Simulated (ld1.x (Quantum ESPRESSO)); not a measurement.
How hard is this holmium ultrasoft potential?

ld1.x (Quantum ESPRESSO) 7.5 input, shortened:

```
&input
   title='Ho', zed=67., rel=0, dft='PBE', iswitch=3,
   config='[Xe] 4f11 5d0 6s2 6p0'
 /
 &inputp
   pseudotype=3, tm=.true., lloc=-2, rcloc=2.45,
   nlcc=.true., new_core_ps=.true., rcore=1.25,
   which_augfun='PSQ', rmatch_augfun_nc=.true.
 /
8
5S  1  0   2.00   0.00  1.95  2.60  0.0
6S  2  0   2.00   0.00  1.95  2.60  0.0
5P  2  1   6.00   0.00  2.45  2.75  0.0
6P  3  1   0.00   0.00  2.45  2.75  0.0
5D  3  2   0.00   0.00  2.50  3.25  0.0
5D  3  2   0.00   2.55  2.50  3.25  0.0
4F  4  3  11.00   0.00  1.20  1.30  0.0
4F  4  3   0.00   1.10  1.20  1.30  0.0
 &test
   configts(1)='4f11 5s2 5p6 5d0 6s2 6p0'
 /
```

The pseudo-atom Hamiltonian at the reference potential is diagonalised in spherical Bessel functions j_l(qr) that vanish at 20 bohr, with q² up to the cutoff. All-electron valence levels (Ry): 5s -3.1557, 6s -0.2589, 5p -1.8289, 6p -0.0977, 5d -0.1295, 4f -0.5281.

Question: How do the lowest levels (Ry) of each channel move with the cutoff, and are there ghosts?

Answer:

```csv
cutoff (Ry),s #1,s #2,p #1,p #2,p #3,d #1,d #2,f #1,Σ f·Δε (mRy)
8,-3.1547,-0.2403,-1.8236,-0.0782,0.0510,-0.1273,0.0461,0.0903,6874.1
21,-3.1557,-0.2587,-1.8289,-0.0973,0.0433,-0.1295,0.0442,0.0903,6803.1
45,-3.1557,-0.2589,-1.8289,-0.0976,0.0432,-0.1295,0.0442,-0.3528,1928.5
70,-3.1558,-0.2589,-1.8289,-0.0976,0.0432,-0.1295,0.0442,-0.5198,91.8
120,-3.1558,-0.2589,-1.8289,-0.0976,0.0432,-0.1295,0.0442,-0.5278,3.5
230,-3.1558,-0.2589,-1.8289,-0.0976,0.0432,-0.1295,0.0442,-0.5281,0.2
400,-3.1558,-0.2589,-1.8289,-0.0976,0.0432,-0.1295,0.0442,-0.5281,0.0
```

Result: no extra level below or beside the all-electron valence levels (s, p, d, f tested); 10 mRy is reached at 110 Ry and 1 mRy at 180 Ry.

Test run stopped at test 4 of 7 (negative rho), 1 before it not solved.

Timing: the calculation behind this needed 1.6 s (wall time) on one thread (processor not recorded).
